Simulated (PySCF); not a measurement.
**Two-component Hartree-Fock for Po(3+) (polonium, charge +3)**

Start: [Xe] 4f14 5d10 6s2 6p1; 6p3/2 filled at m_j = +3/2. Calculated with PySCF 2.14 in x2c-QZVPPall-2c: generalised Hartree-Fock with the X2C-1e Hamiltonian and a Gaussian nucleus; one run each with spin-orbit coupling (SO) screened by Boettger's factors, then bare. This is a chosen level, not necessarily the ground level.

```csv
spinor shell,electrons,"ε, screened SO (eV)","ε, bare SO (eV)",weight of nominal j (bare SO),"rms radius, bare SO (bohr)"
1s1/2,2,-93630.9,-93628.2,1.000,0.0175
2s1/2,2,-17080.8,-17079.9,1.000,0.0706
2p1/2,2,-16395.9,-16450.8,1.000,0.0594
2p3/2,4,-13934.1,-13918.3,1.000,0.0682
3s1/2,2,-4242.6,-4242.3,1.000,0.180
3p1/2,2,-3933.6,-3945.8,1.000,0.171
3p3/2,4,-3372.8,-3369.1,1.000,0.189
3d3/2,4,-2873.7,-2883.7,1.000,0.165
3d5/2,6,-2755.4,-2749.1,1.000,0.170
4s1/2,2,-1050.0,-1049.9,1.000,0.393
4p1/2,2,-913.77,-916.86,1.000,0.395
4p3/2,4,-772.68,-771.75,1.000,0.431
4d3/2,4,-551.41,-553.69,1.000,0.436
4d5/2,6,-524.36,-522.94,1.000,0.449
4f5/2,6,-233.95,-235.73,1.000,0.462
4f7/2,8,-227.73,-226.39,1.000,0.470
5s1/2,2,-226.33,-226.32,1.000,0.865
5p1/2,2,-176.01,-176.65,1.000,0.920
5p3/2,4,-148.09,-147.91,1.000,1.01
5d3/2,4,-74.049,-74.383,0.999,1.21
5d5/2,6,-70.322,-70.129,0.999,1.26
6s1/2,2,-47.470,-47.474,1.000,2.08
6p3/2,1,-33.414,-33.395,1.000,2.59
```

```tsv
quantity	screened SO	bare SO
E (hartree)	-22218.28638	-22220.93873
M_J	3/2	3/2
⟨J²⟩	3.756	3.756
⟨L²⟩	2.222	2.241
⟨S²⟩	0.970	0.989
```

Each row is a mean over spinors that exchange with the open shell spreads, by up to 2.220 eV (6s1/2).

Breit and QED terms are absent; they matter most for the inner s and p1/2 levels.

Densities and radii are taken from the X2C orbitals without a picture-change correction, which distorts them close to the nucleus.

Of two timed runs behind this, the shorter took 14 s of wall time and the longer 16 s, on 4 threads of Arm Neoverse V1. The hosts were shared with other jobs, which can slow a run. Work shared with other runs, such as the integrals, isn't counted.
